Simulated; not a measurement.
Gas-phase electronic energies from the program, PBE0-D4/def2-TZVP geometries. CCSD(T)/CBS is the MP2 limit (def2-TZVPP, def2-QZVPP) plus CCSD(T) − MP2 in def2-TZVPP, frozen cores. Functionals use def2-TZVPP. def2 core potentials past Kr. For In, Se outer-core shells are correlated without core-valence functions, which leaves a few kJ/mol of doubt a bond. Scalar relativity is left out up to krypton. One conformer a species, not always the lowest.

Reaction (formal exchange of groups at the Se–In bond): `[SeH][InH2]` + `CC=N` → `CC(=N)[SeH]` + `[InH3]`

| level | ΔE (kJ/mol) | difference from CCSD(T)/CBS |
| --- | --- | --- |
| r2SCAN-D4 | 137.3 | -11.9 |
| PBE0-D4 | 140.9 | -8.3 |
| r2SCAN0-D4 | 144.4 | -4.8 |
| BHLYP-D4 | 150.5 | 1.3 |
| CAM-B3LYP-D4 | 140.9 | -8.3 |
| ωB97M-V | 142.1 | -7.1 |
| BLYP | 140.8 | -8.4 |
| CCSD/def2-TZVPP | 145.6 | -3.6 |
| CCSD(T)/def2-TZVPP | 141.5 | -7.7 |
| HF/CBS(def2) | 163.5 | 14.3 |
| CCSD(T)/CBS | 149.2 | 0 |

Largest T1 diagnostic among the species: 0.014.

In def2-TZVPP, CCSD(T) changes the Hartree–Fock value by −22.2 kJ/mol (the triples alone add −4.2 kJ/mol) and MP2 changes it by −22.3 kJ/mol. From BLYP to BHLYP (50 % exact exchange), in def2-TZVPP and without D4, ΔE moves by +13.0 kJ/mol. Leaving LDA and LC-ωPBE aside and taking each functional with its dispersion term where it has one, the values, not all of them listed here, spread over 25.6 kJ/mol, from revPBE-D4 to BHLYP-D4. LDA lies −9.1 kJ/mol from PBE without D4.

CCSD(T)/CBS has its own doubt, a few kJ/mol and more with outer-core shells, so smaller differences from it don't rank the levels.

Wall-clock times of runs on species here (4 to 9 atoms): revPBE-D4/def2-TZVPP single point (4 runs), 0.85 to 1.7 s each; B3LYP-D4/def2-TZVPP single point (4 runs), 1.3 to 4.5 s each; wB97M-V/def2-TZVPP single point (4 runs), 3.6 to 13 s each; PBE0-D4/def2-TZVP vibrational analysis (4 runs), 29 to 98 s each. They ran on 2 to 4 threads of Arm Neoverse V2 (where recorded). Some hosts were shared, so the times are rough. The program was a development build.
